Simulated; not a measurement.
Isolated molecules relaxed with PBE0-D4/def2-TZVP; ΔE leaves out vibrations. CBS: MP2 limit from def2 TZ/QZ plus the TZ coupled-cluster correction, frozen cores. DFT in def2-TZVPP. B3LYP here is the variant with VWN-RPA as its local correlation; programs differ in this. For Ge, Se outer-core shells are correlated without core-valence functions, which leaves a few kJ/mol of doubt a bond. Scalar relativity is left out up to krypton. Each species was taken in one conformer, which may not be the lowest.

`C[Se][SiH2]N` + `F[CH2][GeH]([F])[SiH3]` → `N[SiH2][Se][SiH3]` + `[CH3][GeH]([F])[CH2]F`  (redistribution)

CCSD(T)/CBS gives -103.8 kJ/mol.

(1) Another level gave -101.0 kJ/mol. Which?
A. PBE/def2-TZVPP
B. CCSD/def2-TZVPP
C. B3LYP-D4/def2-TZVPP
D. MP2/def2-TZVPP

Largest T1 diagnostic among the species: 0.012.

Answers

(1) B. CCSD/def2-TZVPP -101.0, B3LYP-D4 -93.3, PBE -88.6, MP2/def2-TZVPP -109.8 kJ/mol.

From PBE to PBE0 (25 % exact exchange), in def2-TZVPP and without D4, ΔE moves by −7.3 kJ/mol.

CCSD(T)/CBS has its own doubt, a few kJ/mol and more with outer-core shells, so smaller differences from it don't rank the levels.

Wall-clock times of runs on species here: CCSD(T)/def2-TZVPP single point (4 runs), 4.3 s to 6.8 min each. They ran on 2 to 4 threads of various AMD EPYC and Arm Neoverse processors, plus one NVIDIA H100 GPU for one of the runs. Shared hosts and GPUs; development build.
